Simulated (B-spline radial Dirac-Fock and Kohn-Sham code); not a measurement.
# Compton profile of Cm⁶⁹⁺

System: the Cm⁶⁹⁺ ion, configuration [Ar] 3d9.

The run's input, task.json:

```json
{"items": [{
  "Z": 96,
  "q": 69,
  "cfg": [[1, 0, 2], [2, 0, 2], [2, 1, 6], [3, 0, 2], [3, 1, 6], [3, 2, 9]],
  "A": 247,
  "rrms": 5.8153,
  "do": ["scatter"],
  "s": [0.0, 0.05, 0.06, 0.08, 0.1, 0.13, 0.17, 0.21, 0.26, 0.34, 0.42, 0.54, 0.68, 0.86, 1.09, 1.38, 1.74, 2.21, 2.79, 3.53, 4.47, 5.66, 7.17],
  "pz": [0, 0.1, 0.2, 0.3, 0.4, 0.5, 0.6, 0.8, 1.0, 1.2, 1.4, 1.6, 1.8, 2.0, 2.5, 3.0, 4.0, 5.0, 7.0, 10.0, 15.0, 20.0, 30.0, 40.0, 60.0, 100.0],
  "hv_scatter": [1000, 5000, 8047.8, 10000, 17479.3, 30000, 100000, 500000]
}]}
```

Launch: `python xray_run.py task.json out`

Level of theory: the impulse approximation on Dirac-Fock orbitals of the configuration average with a finite nucleus; a radial B-spline solver. pz is in atomic units of momentum; subshell profiles are per electron, for a selection of subshells; open shells are spread over both j values by their weights.

```
 pz   J total   J 2s1/2   J 3d3/2   J 3d5/2
  0    0.6509    0.0249    0.0220    0.0228
  1    0.6494    0.0248    0.0220    0.0228
1.2    0.6487    0.0248    0.0220    0.0228
1.4    0.6479    0.0248    0.0220    0.0228
1.6    0.6469    0.0247    0.0220    0.0228
1.8    0.6458    0.0247    0.0220    0.0228
  2    0.6446    0.0246    0.0220    0.0228
2.5    0.6411    0.0245    0.0220    0.0228
  3    0.6367    0.0243    0.0220    0.0228
  4    0.6256    0.0239    0.0220    0.0228
  5    0.6113    0.0233    0.0220    0.0228
  7    0.5735    0.0219    0.0219    0.0226
 10    0.4986    0.0192    0.0211    0.0218
 15    0.3581    0.0141    0.0176    0.0177
 20    0.2422   0.00926    0.0121    0.0119
 30    0.1137   0.00315   0.00405   0.00366
 40   0.05880   0.00104   0.00116  0.000970
 60   0.02055  0.000591  0.000110  7.97e-05
100  0.005138  0.000366  3.08e-06  1.66e-06
```

J(0) = 0.6509. The 3p3/2 subshell gives the largest part, 21 %.

Mean momentum ⟨p⟩ by subshell (a.u.): 1s1/2 121, 2s1/2 43.2, 2p1/2 55.7, 2p3/2 43.6, 3s1/2 21.9, 3p1/2 25.9, 3p3/2 22.5, 3d3/2 26.8, 3d5/2 25.8.

Values without a named source are computed, but for edge energies of neutral atoms, which are taken from tables.
